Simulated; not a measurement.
Reactions of `CO[SiH2]O[SiH](O)O`.

Gas-phase electronic energies from the program, PBE0-D4/def2-TZVP geometries. CBS: MP2 limit from def2 TZ/QZ plus the TZ coupled-cluster correction, frozen cores. This one scheme is used for every species. DFT in def2-TZVPP. def2 core potentials past Kr. For As, Br, Ge, I outer-core shells are correlated without core-valence functions, which leaves a few kJ/mol of doubt a bond. Scalar relativity is left out up to krypton. Each species was taken in one conformer, which may not be the lowest.

```csv
reaction,CCSD(T)/CBS(def2) (eV)
`CO[SiH2]O[SiH](O)O` + `OC(Cl)I` → `COC(Cl)I` + `O[SiH2]O[SiH](O)O`,-0.08
`CO[SiH2]O[SiH](O)O` + `[OH][GeH2][SiH](O)F` → `CO[SiH2][SiH](O)F` + `[OH][GeH2][O][SiH](O)O`,?
`CO[SiH2]O[SiH](O)O` + `C1[SiH2][AsH]1` → `C[As]1C[SiH2]1` + `O[SiH2]O[SiH](O)O`,?
`CO[SiH2]O[SiH](O)O` + `N[SiH2]F` → `CO[SiH2]N[SiH2]F` + `O[SiH](O)O`,0.64
`CO[SiH2]O[SiH](O)O` + SiH₄ → `O[SiH2]O` + `CO[SiH2]O[SiH3]`,0.42
`CO[SiH2]O[SiH](O)O` + `BN` → `BN[SiH2]OC` + `O[SiH](O)O`,0.81
`CO[SiH2]O[SiH](O)O` + `[SiH3]N[SiH2]Cl` → `O[SiH](O)N[SiH2]Cl` + `CO[SiH2]O[SiH3]`,0.10
`CO[SiH2]O[SiH](O)O` + `S[SiH2]Cl` → `CO[SiH2]S[SiH2]Cl` + `O[SiH](O)O`,0.62
`CO[SiH2]O[SiH](O)O` + `CBr` → `O[SiH](O)Br` + `CO[SiH2]OC`,?
`CO[SiH2]O[SiH](O)O` + `CC[Si](F)(F)F` → `CO[SiH2]CC[Si](F)(F)F` + `O[SiH](O)O`,1.44
```

Task: Fill in the missing values. (An estimate is asked.)

Result: the program gave: `CO[SiH2]O[SiH](O)O` + `[OH][GeH2][SiH](O)F` → `CO[SiH2][SiH](O)F` + `[OH][GeH2][O][SiH](O)O`: +0.87 eV; `CO[SiH2]O[SiH](O)O` + `C1[SiH2][AsH]1` → `C[As]1C[SiH2]1` + `O[SiH2]O[SiH](O)O`: -0.69 eV; `CO[SiH2]O[SiH](O)O` + `CBr` → `O[SiH](O)Br` + `CO[SiH2]OC`: +0.77 eV.

Largest T1 diagnostic: 0.012, for `BN`.

Wall times of runs on species here (5 to 18 atoms): PBE0-D4/def2-TZVPP single point (26 runs), 0.45 to 16 s each on 2 to 4 threads, plus one NVIDIA H100 GPU for 8 of the runs; PBE0-D4/def2-TZVP vibrational analysis (16 runs), 9 s to 3.4 min each on 2 to 4 threads. They ran on various AMD EPYC, Arm Neoverse and Intel Xeon processors (where recorded). Some hosts and some GPUs were shared, and the program was a development build.
